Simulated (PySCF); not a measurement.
Record of a relaxation.

Compound: C6H5F.
SMILES with atom numbers: `[CH3:1][C:2]#[C:3][C:4]1=[C:5]([F:6])[CH2:7]1` (hydrogens: H8, H9, H10 on C1; H11, H12 on C7)

Computed by this run: PBE0-D3(BJ)/def2-SVP geometry optimisation, gas phase (PySCF); density fitting, grid level 1; the optimiser is geomeTRIC in internal coordinates, started from a GFN2-xTB structure with every atom displaced at random (about 0.01 Å). 10 of its 12 geometries are shown. The frame can shift and turn from step to step; on so coarse a grid that alone can change the energy by a few meV, and forces under 0.02 eV/Å are noise.

Step 0: E = -8999.0406 eV, largest atomic force 5.251 eV/Å
```
atom  x, y, z in Å  |  force x, y, z in eV/Å
C1      2.768    0.496   -0.611   -1.641   1.676   0.315
C2      1.357    0.317   -0.271    0.372   0.014   0.018
C3      0.181    0.179    0.019    3.375   0.361  -0.815
C4     -1.086   -0.026    0.350   -5.067   0.326   1.339
C5     -2.296    0.342    0.762    1.005  -0.119  -0.152
F6     -3.102    1.303    1.214    0.784  -0.921  -0.460
C7     -2.221   -1.090    0.427   -0.169   0.882   0.305
H8      3.230    1.211    0.088    0.091  -0.096   0.018
H9      3.278   -0.424   -0.576    0.999  -1.516  -0.051
H10     2.819    0.945   -1.606    0.269  -0.031  -0.335
H11    -2.693   -1.449   -0.483   -0.111  -0.211  -0.558
H12    -2.195   -1.834    1.220    0.094  -0.365   0.376
```

Step 1: E = -8999.2600 eV, largest atomic force 0.626 eV/Å
```
atom  x, y, z in Å  |  force x, y, z in eV/Å
C1      2.757    0.526   -0.621   -0.028  -0.096   0.074
C2      1.358    0.401   -0.256    0.134   0.012  -0.032
C3      0.185    0.303    0.047   -0.571  -0.013   0.256
C4     -1.154    0.075    0.396    0.204  -0.095  -0.220
C5     -2.375    0.299    0.788    0.257  -0.240  -0.041
F6     -3.276    1.125    1.240    0.073   0.161  -0.016
C7     -2.177   -1.100    0.421   -0.227   0.135   0.130
H8      3.277    1.213    0.062    0.049  -0.006   0.051
H9      3.270   -0.455   -0.585   -0.095   0.204  -0.043
H10     2.854    0.940   -1.635    0.056  -0.046  -0.092
H11    -2.591   -1.484   -0.525    0.075   0.001  -0.087
H12    -2.089   -1.870    1.204    0.073  -0.017   0.020
```

Step 2: E = -8999.2812 eV, largest atomic force 0.156 eV/Å
```
atom  x, y, z in Å  |  force x, y, z in eV/Å
C1      2.757    0.544   -0.617   -0.026   0.028   0.021
C2      1.361    0.378   -0.258    0.015   0.048  -0.016
C3      0.188    0.253    0.041   -0.094  -0.080   0.096
C4     -1.143    0.019    0.383    0.117  -0.031  -0.092
C5     -2.346    0.297    0.780   -0.043   0.043   0.054
F6     -3.194    1.183    1.222   -0.003   0.057  -0.017
C7     -2.218   -1.111    0.431    0.005  -0.043  -0.033
H8      3.263    1.234    0.077    0.002  -0.013   0.003
H9      3.290   -0.419   -0.589    0.001   0.019  -0.012
H10     2.856    0.962   -1.632    0.010  -0.019  -0.006
H11    -2.622   -1.488   -0.523   -0.019  -0.009   0.016
H12    -2.151   -1.878    1.220    0.036  -0.001  -0.015
```

Step 4: E = -8999.2842 eV, largest atomic force 0.082 eV/Å
```
atom  x, y, z in Å  |  force x, y, z in eV/Å
C1      2.757    0.567   -0.605    0.004  -0.007  -0.003
C2      1.364    0.367   -0.252   -0.016   0.036  -0.003
C3      0.193    0.215    0.042    0.060  -0.043   0.010
C4     -1.139   -0.016    0.372   -0.077   0.019  -0.019
C5     -2.337    0.289    0.768    0.015   0.009   0.029
F6     -3.162    1.203    1.200   -0.002  -0.016  -0.015
C7     -2.233   -1.125    0.425    0.029   0.001  -0.011
H8      3.249    1.259    0.097   -0.003   0.006   0.000
H9      3.311   -0.384   -0.585    0.006  -0.008   0.004
H10     2.853    0.990   -1.618   -0.004   0.008   0.005
H11    -2.648   -1.501   -0.525   -0.005  -0.005   0.004
H12    -2.169   -1.891    1.215   -0.007   0.000   0.000
```

Step 5: E = -8999.2847 eV, largest atomic force 0.030 eV/Å
```
atom  x, y, z in Å  |  force x, y, z in eV/Å
C1      2.757    0.582   -0.595    0.013  -0.022  -0.002
C2      1.365    0.370   -0.246   -0.008   0.011   0.000
C3      0.196    0.203    0.046    0.018  -0.003   0.000
C4     -1.139   -0.027    0.367   -0.018   0.019  -0.006
C5     -2.338    0.279    0.760    0.016  -0.025  -0.004
F6     -3.165    1.194    1.186   -0.001  -0.017  -0.006
C7     -2.232   -1.136    0.417    0.002   0.015   0.008
H8      3.242    1.276    0.110   -0.001   0.007   0.002
H9      3.319   -0.365   -0.579   -0.009   0.010   0.004
H10     2.850    1.010   -1.606   -0.001   0.008   0.002
H11    -2.644   -1.513   -0.534   -0.005  -0.001   0.000
H12    -2.170   -1.901    1.208   -0.006  -0.003   0.001
```

Step 6: E = -8999.2847 eV, largest atomic force 0.041 eV/Å
```
atom  x, y, z in Å  |  force x, y, z in eV/Å
C1      2.756    0.601   -0.584    0.009  -0.013   0.002
C2      1.365    0.378   -0.239    0.005  -0.009   0.002
C3      0.197    0.197    0.049   -0.028   0.023  -0.005
C4     -1.140   -0.037    0.362    0.027   0.014   0.008
C5     -2.341    0.264    0.752    0.020  -0.028  -0.022
F6     -3.174    1.175    1.172   -0.002  -0.008   0.003
C7     -2.227   -1.150    0.407   -0.021   0.011   0.009
H8      3.235    1.295    0.124    0.001   0.004   0.003
H9      3.325   -0.343   -0.570   -0.010   0.014   0.003
H10     2.849    1.034   -1.593    0.001   0.005   0.000
H11    -2.636   -1.527   -0.545    0.000  -0.008  -0.001
H12    -2.168   -1.915    1.199   -0.001  -0.004  -0.002
```

Step 7: E = -8999.2846 eV, largest atomic force 0.087 eV/Å
```
atom  x, y, z in Å  |  force x, y, z in eV/Å
C1      2.754    0.637   -0.563   -0.003   0.009   0.007
C2      1.363    0.398   -0.228    0.018  -0.038   0.004
C3      0.197    0.194    0.052   -0.067   0.052  -0.016
C4     -1.141   -0.055    0.351    0.072  -0.004   0.025
C5     -2.347    0.234    0.735    0.005  -0.025  -0.046
F6     -3.194    1.135    1.149   -0.002   0.008   0.016
C7     -2.217   -1.178    0.388   -0.035  -0.006   0.015
H8      3.221    1.332    0.153    0.001  -0.001   0.004
H9      3.332   -0.301   -0.551   -0.006   0.012   0.000
H10     2.848    1.079   -1.568    0.003  -0.002  -0.002
H11    -2.618   -1.558   -0.566    0.005  -0.002  -0.004
H12    -2.159   -1.943    1.180    0.009  -0.004  -0.004
```

Step 9: E = -8999.2848 eV, largest atomic force 0.064 eV/Å
```
atom  x, y, z in Å  |  force x, y, z in eV/Å
C1      2.752    0.662   -0.548   -0.009   0.023   0.007
C2      1.361    0.412   -0.222    0.014  -0.039   0.005
C3      0.195    0.197    0.051   -0.035   0.047  -0.026
C4     -1.141   -0.065    0.344    0.041  -0.018   0.032
C5     -2.351    0.211    0.724   -0.016   0.001  -0.035
F6     -3.207    1.105    1.136    0.003   0.005   0.015
C7     -2.209   -1.199    0.376   -0.022  -0.011   0.006
H8      3.209    1.357    0.173    0.000  -0.003   0.003
H9      3.335   -0.272   -0.537    0.003   0.002  -0.001
H10     2.849    1.109   -1.550    0.002  -0.003  -0.001
H11    -2.605   -1.580   -0.580    0.009  -0.002  -0.003
H12    -2.147   -1.965    1.167    0.011  -0.001  -0.004
```

Step 10: E = -8999.2850 eV, largest atomic force 0.040 eV/Å
```
atom  x, y, z in Å  |  force x, y, z in eV/Å
C1      2.751    0.662   -0.548   -0.003   0.016   0.006
C2      1.360    0.410   -0.223    0.002  -0.021   0.005
C3      0.193    0.199    0.049    0.001   0.029  -0.027
C4     -1.141   -0.065    0.343   -0.002  -0.018   0.034
C5     -2.351    0.211    0.724   -0.011   0.009  -0.029
F6     -3.205    1.106    1.137    0.005  -0.010   0.010
C7     -2.210   -1.199    0.377   -0.010  -0.001   0.004
H8      3.208    1.357    0.174    0.000  -0.001   0.001
H9      3.336   -0.271   -0.537    0.004  -0.001   0.000
H10     2.849    1.109   -1.550    0.000   0.000   0.000
H11    -2.605   -1.581   -0.579    0.007  -0.002  -0.002
H12    -2.146   -1.965    1.167    0.007  -0.001  -0.002
```

Step 11: E = -8999.2852 eV, largest atomic force 0.027 eV/Å
```
atom  x, y, z in Å  |  force x, y, z in eV/Å
C1      2.751    0.660   -0.548   -0.001   0.008   0.004
C2      1.360    0.408   -0.225    0.000  -0.003   0.003
C3      0.192    0.202    0.046    0.011   0.009  -0.018
C4     -1.142   -0.063    0.343   -0.010  -0.013   0.021
C5     -2.352    0.212    0.725   -0.008   0.010  -0.020
F6     -3.205    1.107    1.139    0.001  -0.011   0.007
C7     -2.210   -1.198    0.377    0.001   0.000   0.002
H8      3.206    1.355    0.175   -0.001   0.000   0.000
H9      3.337   -0.272   -0.537    0.002  -0.001   0.001
H10     2.850    1.108   -1.550   -0.001   0.001   0.001
H11    -2.605   -1.581   -0.578    0.004   0.000  -0.001
H12    -2.143   -1.964    1.167    0.003   0.000   0.000
```

Task: Summarise the path.

Result: The energy falls by 0.2446 eV from step 0 to step 11; nine tenths of that is first reached at step 2. It never rises by more than 0.2 meV. The largest force goes from 5.251 to 0.027 eV/Å. Among the bonds C3–C4 changes most, from 1.325 to 1.392 Å; the atoms move by 0.038 Å rms after alignment.

What follows is the cost of the whole optimisation. On one thread, Arm Neoverse V1 (aarch64), shared host with 32 logical CPUs at a one-minute load of 24, this took 65 s of wall time and 0.49 GiB of memory at its peak.
